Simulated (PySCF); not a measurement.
# Dipole response of No(57+) (nobelium, charge +57)

[Kr] 4d9, 2D determinant. Calculation: PySCF 2.14, in an uncontracted even-tempered set (17 s from 8.3 bohr⁻², ratio 2.5; 11 p from 11 bohr⁻², ratio 2.5; 8 d from 11 bohr⁻², ratio 2.5; 4 f from 52 bohr⁻², ratio 2.7; 3 g from 78 bohr⁻², ratio 2.7); the non-relativistic Hamiltonian (point nucleus). Coupled (time-dependent) response in atomic units; α is the mean over directions.

```csv
method,mean α (bohr³),"α xx, yy, zz",C₆ (like pair),S(−4)
UHF,0.005673,"0.006491, 0.006491, 0.004038",0.0008113,1.894e-05
PBE0,0.005749,"0.006580, 0.006580, 0.004087",0.0008176,2.084e-05
```

S(−4) is the Cauchy moment in α(ω) = α(0) + S(−4) ω² + …

Spin-orbit coupling is absent.

α(iu) at PBE0:

```csv
u (hartree),α(iu) (bohr³)
0,0.005749
3.00,0.005575
6.00,0.005176
12.0,0.004337
18.0,0.003694
24.0,0.003202
30.0,0.002815
45.0,0.002145
60.0,0.001720
90.0,0.001214
150,0.0007366
```

For an ion, C₆ is the dispersion term alone; charge-induced terms of lower order in 1/R come first.

The components differ because the open shell of this determinant is not spherical; for a pure term their mean is the scalar polarisability.

A non-relativistic calculation at this Z misses sizeable relativistic shifts. Spin-orbit coupling, absent here, splits the open shell strongly.
